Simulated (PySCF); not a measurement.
C2H5Si, charge +1, singlet, at a GFN2-xTB geometry (a state made from the parent by changing its charge); PySCF with PBE/6-31G*, TDA.

Starting point, a job that works:

Input for PySCF:
```python
from pyscf import gto, scf, dft, tdscf

mol = gto.M(
    atom='''
C     1.814314   -0.109253    0.207640
Si    0.091432   -0.008219    0.006814
C    -1.750949    0.109995   -0.194257
H     2.274196   -0.882756    0.810563
H     2.487443    0.584989   -0.280456
H    -2.061149    1.150940   -0.350852
H    -2.094196   -0.479873   -1.054895
H    -2.266533   -0.262689    0.699941
''',
    basis='6-31g*',
    charge=1,
    spin=0,
    verbose=3,
)

mf = dft.RKS(mol)
mf.xc = 'pbe'
mf.kernel()
td = mf.TDA()
td.nstates = 5
td.kernel()
td.analyze()
```

It converges to -368.05122 Eh.

Edit:
```diff
 ''',
-    basis='6-31g*',
+    basis='sto-3g',
     charge=1,
```

Problem. Predict the outcome of the edited job.

Solution. A minimal basis was used for excited states. The run ends without an error and gives excitation energies of 2.38, 4.99, 6.93, 7.08, 7.85 eV, where the correct input gives 2.11, 3.68, 5.58, 5.94, 6.90 eV.

Edit:
```diff
 td.nstates = 5
+td.max_cycle = 1
 td.kernel()
```

Problem. Predict the outcome of the edited job.

Solution. td.max_cycle is too small. The run doesn't converge: `TD-SCF states [0, 1, 2, 3, 4] not converged.`.

Edit:
```diff
 mf.kernel()
-td = mf.TDA()
+td = mf.TDDFT_TDA()
 td.nstates = 5
```

Problem. Predict the outcome of the edited job.

Solution. The class name is misspelt. The run stops with an error: `AttributeError: 'RKS' object has no attribute 'TDDFT_TDA'`.
